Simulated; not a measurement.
Starting geometry of a relaxation: C2H8F2Si2 (intended: SMILES F[SiH2]CC[SiH2]F), H8 moved onto C3.

```xyz
14

F      2.4116    -0.7934     1.3845
Si     1.7676     0.6733     0.8575
C      0.8353     0.4133    -0.7542
C     -0.2591    -0.6529    -0.6426
Si    -1.7848    -0.0398     0.2689
F     -2.3760     1.3492    -0.4829
H      0.8658     1.2135     1.8846
H      1.2769    -0.2973    -0.0096
H      1.5763     0.0846    -1.5130
H      0.4069     1.3800    -1.0942
H     -0.5811    -0.9407    -1.6656
H      0.1311    -1.5635    -0.1405
H     -1.4538     0.2600     1.6691
H     -2.8169    -1.0863     0.2380
```
Charge 0, spin multiplicity 1.

**Question.** Describe the outcome of relaxing it with PBE0/def2-TZVP, restricted as run.

**Answer.** After 37 energy evaluations the energy has fallen by 435.7 kJ/mol and it ends as a complex of C2H7FSi + FHSi (closest contact Si2···H10 2.4 Å), SMILES CC[SiH2]F.F[SiH]. Against the start: No longer counted as bonds: Si2–C3 (1.88 → 3.21 Å), Si2–H8 (1.39 → 3.03 Å). The end point (C1): minimum of the loosely bound pieces.

Final geometry:
```xyz
14

F      3.1323     1.0720     1.4374
Si     1.7665     1.9236     1.2695
C      0.8610    -0.4216    -0.7294
C     -0.5983    -0.7425    -1.0367
Si    -1.8026    -0.1147     0.2383
F     -1.5598     1.4634     0.4302
H      0.8877     1.0056     2.1368
H      1.1841    -0.8558     0.2194
H      1.5369    -0.7856    -1.5063
H      1.0125     0.6701    -0.6891
H     -0.8837    -0.3298    -2.0103
H     -0.7405    -1.8274    -1.1156
H     -1.5886    -0.7571     1.5588
H     -3.2077    -0.3003    -0.2030
```

Another start of this set ends 190.8 kJ/mol lower at this level (the intended structure, SMILES F[SiH2]CC[SiH2]F; C2). Distances between the pieces and their soft modes are only loosely converged. Bonds are judged by distance (1.2 times the sum of covalent radii, 1.32 for bridging hydrogen, 1.5 where pieces are held stiffly; atoms across a flat four-ring of two O, N, S or halogen bridges, and doubly bridged s-block atoms, are not joined).
